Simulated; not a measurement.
Task: All-electron atom: Po71+ in [Ne] 3s2 3p1. Calculated with a radial shooting solver on a logarithmic mesh with Libxc functionals: scalar-relativistic Kohn-Sham, BLYP, spin-polarised, spherical densities, finite nucleus; open shells are filled with parallel spins first (spin-orbit coupling, left out, can overturn this in heavy ions); Fermi nuclear charge, rms radius 5.5628 fm. Some entries of the table are withheld. Estimate them.

orbital,occ.,eigenvalue (eV),r(max) (bohr)
1s up,1,-99721.40,0.009479
1s down,1,-99716.67,0.009478
2s up,1,-23020.53,(1)
2s down,1,-23016.74,(2)
2p up,3,-20594.46,0.04582
2p down,3,-20589.37,0.04583
3s up,1,-9383.035,0.1482
3s down,1,-9364.180,0.1481
3p up,1,-8676.071,0.1467
3p down,0,-8657.417,0.1466

Result: 
(1) 2s up r(max) (bohr): 0.05492
(2) 2s down r(max) (bohr): 0.05492

The calculation behind this needed 0.11 s of wall time on one thread (processor not recorded).
